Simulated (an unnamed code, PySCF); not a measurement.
Gas-phase reaction (SMILES): C[Si](C)(C)F + Cl (HCl) → C[Si](C)(C)Cl [chloro(trimethyl)silane] + F (HF); hydrogen chloride cleaves one Si-F bond, a model of a ligand-exchange step.

Geometries: B3LYP-D3(BJ)/def2-TZVP minima from the unnamed code. Correlated levels leave the core frozen unless marked. No spin-orbit coupling. No relativistic terms. Basis-set limits of correlation are two-point, X^-3; Hartree-Fock from the larger set. Thermal terms are rigid-rotor harmonic-oscillator values from B3LYP-D3(BJ) frequencies (unnamed code or PySCF) at 298.15 K and 1 atm. 1 Eh = 627.5095 kcal/mol.

| species | E, CCSD(T)/CBS(cc-pV(T+d)Z,cc-pV(Q+d)Z) (unnamed code) (Eh) | E, wB97X-V/def2-TZVPD (unnamed code) (Eh) | H - E (Eh) |
|---|---|---|---|
| C[Si](C)(C)F | -508.54862 | -509.17032 | 0.12234 |
| Cl (HCl) | -460.37849 | -460.74931 | 0.01000 |
| C[Si](C)(C)Cl | -868.52181 | -869.45006 | 0.12176 |
| F (HF) | -100.39146 | -100.45520 | 0.01259 |

Question: Work out ΔE and ΔH at 298.15 K at the first level, then ΔH at the second.

Answer: 
1. ΔE = [(-868.52181) + (-100.39146)] - [(-508.54862) + (-460.37849)] = 0.01384 Eh = 8.7 kcal/mol at CCSD(T)/CBS(cc-pV(T+d)Z,cc-pV(Q+d)Z).
2. The terms H - E add up to 0.00201 Eh, so ΔH = (0.01384 + (0.00201))×627.5095 = 9.9 kcal/mol.
3. At wB97X-V/def2-TZVPD the same steps give ΔE = 9.0 and ΔH = 10.3 kcal/mol, a shift of +0.3 from the first level (before rounding).
4. These values are not checked against measurement here, since the tables used lack a sound gas-phase enthalpy of formation for at least one species.
